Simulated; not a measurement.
Ra II, configuration [Rn] 6d0.5 7s0.5 (fractional occupations, a model configuration). All-electron calculation, Dirac Kohn-Sham, PBEsol, spin-unpolarised, spherical densities, finite nucleus; open shells fill j = l - 1/2 first; Fermi nuclear charge, rms radius 5.7211 fm. Program: a radial shooting solver on a logarithmic mesh with Libxc functionals.

Unscreened Slater integrals over Kohn-Sham orbitals (eV). Large and small components are both included. Empty in this configuration: 6d5/2.

integral,value
"F0(6d3/2,6d3/2)",6.9892
"F2(6d3/2,6d3/2)",3.6310
"F0(6d3/2,7s1/2)",6.1487
"G2(6d3/2,7s1/2)",2.5095
"F0(6d3/2,6p3/2)",8.3491
"F2(6d3/2,6p3/2)",3.7869
"G1(6d3/2,6p3/2)",4.0844
"G3(6d3/2,6p3/2)",2.5312
"F0(6d3/2,6p1/2)",8.5603
"G1(6d3/2,6p1/2)",3.1987
"F0(6d3/2,6d5/2)",6.8371
"F2(6d3/2,6d5/2)",3.5467
"G2(6d3/2,6d5/2)",3.5412
"G4(6d3/2,6d5/2)",2.3238
"F0(7s1/2,7s1/2)",5.6632
"F0(7s1/2,6p3/2)",6.8768
"G1(7s1/2,6p3/2)",0.84896
"F0(7s1/2,6p1/2)",6.9868
"G1(7s1/2,6p1/2)",0.53327
"F0(7s1/2,6d5/2)",6.0573
"G2(7s1/2,6d5/2)",2.6087
"F0(6p3/2,6p3/2)",11.319
"F2(6p3/2,6p3/2)",6.1679
"F0(6p3/2,6p1/2)",11.974
"G2(6p3/2,6p1/2)",6.2345
"F0(6p3/2,6d5/2)",8.0749
"F2(6p3/2,6d5/2)",3.5450
"G1(6p3/2,6d5/2)",3.6575
"G3(6p3/2,6d5/2)",2.2735
"F0(6p1/2,6p1/2)",12.809
"F0(6p1/2,6d5/2)",8.2605
"G3(6p1/2,6d5/2)",1.7618
"F0(6d5/2,6d5/2)",6.6960
"F2(6d5/2,6d5/2)",3.4778
"F4(6d5/2,6d5/2)",2.2813

Cost: the run behind this took 0.18 s (wall time) on one thread of AMD EPYC 7R43. The host was shared with other jobs.
